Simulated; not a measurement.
Rf4+, 100 electrons, occupied as [Rn] 5f14. Calculated with a radial shooting solver on a logarithmic mesh with Libxc functionals: Dirac Kohn-Sham, BLYP, spin-unpolarised, spherical densities, finite nucleus; Fermi nuclear charge, rms radius 5.95 fm (estimated from 0.836 A^(1/3) + 0.57 fm).

X-ray form factor f0, the Fourier transform of the density (f0(0) = 100):

| sin(theta)/lambda (1/angstrom) | f0 (electrons) |
|---|---|
| 0.05 | 99.219 |
| 0.1 | 96.977 |
| 0.15 | 93.550 |
| 0.2 | 89.313 |
| 0.25 | 84.651 |
| 0.3 | 79.893 |
| 0.4 | 70.946 |
| 0.5 | 63.350 |
| 0.6 | 57.125 |
| 0.8 | 47.745 |
| 1 | 41.009 |
| 1.25 | 34.719 |
| 1.5 | 29.717 |
| 2 | 21.918 |

The run behind this took 0.19 s (wall time) on one thread (processor not recorded).
